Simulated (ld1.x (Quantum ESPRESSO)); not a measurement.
Before and after: TM semilocal potential for Rn

radon (Rn), norm-conserving Troullier–Martins (semilocal form), made with ld1.x (Quantum ESPRESSO) 7.5 (LDA (PZ), scalar-relativistic). Core [Xe] 4f14, reference 5d10 6s2 6p6. Waves: 6s (bound): rc 1.30 bohr; 5d (bound): rc 1.35 bohr; 6p (bound): rc 1.65 bohr. Local part: the p channel. Core correction: a·sin(br)/r model core inside 0.75 bohr.

Change: wave 5d (bound): rc 1.35 bohr becomes 5d (bound): rc 1.06 bohr.

Cutoffs: the cutoffs (Ry, on a coarse ladder) from which the occupation-weighted sum of valence levels, in a spherical-Bessel basis at the reference potential, stays within 10 and 1 mRy of its value at 400 Ry; they do not see the model core or the augmentation charge, which bear on the density cutoff. Errors are all-electron minus pseudo energies relative to the spin-unpolarised reference configuration.

Problem. Predict the effect on cutoff, ghosts and configuration errors.

Solution. The potential gets harder (120 Ry and 230 Ry → 140 Ry and 230 Ry); the errors of the 9 common tests hardly move; neither file shows a bound ghost. A smaller radius makes the pseudo-wave follow the all-electron one further in, where it bends more sharply, so more plane waves are needed. A semilocal file is local in each channel, so a ghost entry of none says nothing of the separable form that plane-wave codes build from it.

```tsv
quantity	base	changed
cutoff, loose	120 Ry	140 Ry
cutoff, tight	230 Ry	230 Ry
bound ghosts	none	none
error for 5d10 6s2 6p5, meV [ΔE 11.95 eV]	+0.1	0.0
error for 5d10 6s2 6p4, meV [ΔE 32.56 eV]	+13	+13
error for 5d10 6s2 6p3, meV [ΔE 62.56 eV]	+42	+42
error for 5d9 6s2 6p6, meV [ΔE 53.41 eV]	+172	+172
error for 5d10 6s2 6p2, meV [ΔE 102.51 eV]	+85	+86
error for 5d10 6s1 6p6, meV [ΔE 27.03 eV]	+13	+13
error for 5d10 6s2 6p5.5, meV [ΔE 4.94 eV]	-1.2	-1.1
error for 5d10 6s2 6p5 (spin-polarised), meV [ΔE 11.82 eV]	+0.3	+0.3
error for 5d10 6s2 6p4 (spin-polarised), meV [ΔE 31.99 eV]	+11	+11
s: phases at 1.80 bohr within 0.05 rad from the reference energy up to (Ry; the scan ends near 5)	-0.5	-0.5
p: phases at 1.80 bohr within 0.05 rad from the reference energy up to (Ry; the scan ends near 5)	0.3	0.3
d: phases at 1.80 bohr within 0.05 rad from the reference energy up to (Ry; the scan ends near 5)	3.2	3.8
```

Time and hardware: two timed runs behind this needed 2.1 s of wall time each, on one thread (processor not recorded).
